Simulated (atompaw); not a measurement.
**Pseudopotential generation for oxygen (O): PAW (atompaw), PBEsol, scalar-relativistic.**

Input for atompaw 4.2.0.5:

```
O 8
GGA-PBESOL scalarrelativistic loggrid 1500 logderivrange -4 5 226
2 2 0 0 0 0
2 1 4
0 0 0
c
v
v
1
1.70 1.55 1.55 1.15
y
1.85
n
y
3.4
n
custom rrkj vanderbiltortho besselshape
2 1 ultrasoft
0.95
1.70
1.70
1.70
PWSCFOUT
UPFDX 0.0125d0 UPFXMIN -7.d0 UPFZMESH 8.d0
END
```

Command:

```bash
atompaw < O.input > O.log
```

Output (summary file):

```
Completed calculations for O (AE)

 Exchange-correlation type: GGA, Perdew-Burke-Ernzerhof modified (PBEsol)

 Radial integration grid is logarithmic
 r0 =   9.4606701E-04 h =   7.5685361E-03   n =      1500 rmax =   8.0000000E+01

 Scalar relativistic calculation

 AEatom converged in  27 iterations
   nz     =   8.00
   delta  =       8.222372376415E-17

 All Electron Orbital energies:
  n  l      occupancy      energy
  1  0      2.0000000E+00 -3.7688118E+01
  2  0      2.0000000E+00 -1.7498997E+00
  2  1      4.0000000E+00 -6.5959283E-01

 Total energy
   Total                    :     -149.49770934213134

 ---
 Completed calculations for O (SC)

 Exchange-correlation type: GGA, Perdew-Burke-Ernzerhof modified (PBEsol)

 Radial integration grid is logarithmic
 r0 =   9.4606701E-04 h =   7.5685361E-03   n =      1500 rmax =   8.0000000E+01

 Scalar relativistic calculation

 SCatom converged in   1 iterations
   nz     =   8.00
   delta  =       2.052039689916E-17

 Valence Electron Orbital energies:
  n  l      occupancy      energy
   2  0      2.0000000E+00 -1.7498997E+00
   2  1      4.0000000E+00 -6.5959283E-01

 Total energy
   Total                    :     -149.49770934340512
   Valence                  :      -40.63524457508488

 PAW parameters:
       lmax =            1
         rc =    1.7103005514769722
        irc =          992
   rc_shape =    1.5499473334357516
    rc_vloc =    1.5499473334357516
    rc_core =    1.1535434207955506
   Vloc: Non norm-conserving form with l= 2;e=   1.0000E+00
   Projector type: RRKJ pseudization + Vanderbilt ortho.
   Bessel compensation charge shape zeroed at   1.5499E+00

 Number of basis functions     4
 No.   n  nodes  l      Energy         Cp coeff         Occ
  1    2    1    0   -0.1749900E+01 -0.4375826E+01  0.2000000E+01
  2  999    2    0    0.1850000E+01 -0.9136247E+00  0.0000000E+00
  3    2    0    1   -0.6595928E+00 -0.2126597E+01  0.4000000E+01
  4  999    1    1    0.3400000E+01  0.1243665E+02  0.0000000E+00

 Eigenvalues of overlap operator (in the basis of projectors):
    1        1.01858891E-01
    2        1.75352767E+00
    3        6.68709798E+00
    4        4.46289040E+01

 Orbital leakage outside PAW augmentation regions
   orb  is_core?  %out_of_sphere
   1 0    T           0.00
   2 0    F          13.35
   2 1    F          21.71

 Summary of PAW energies
   Total valence energy     :    -40.63723194149519
   Smooth energy            :     11.34944316477271
   One center               :    -51.98667510626790
   Smooth kinetic           :     11.57009523265276
   Vloc energy              :     -0.78133593521643
   Smooth exch-corr         :     -4.71858104486164
   One-center xc            :    -11.29870134957106
```

The run took about 1.1 s on one core of a shared server CPU.
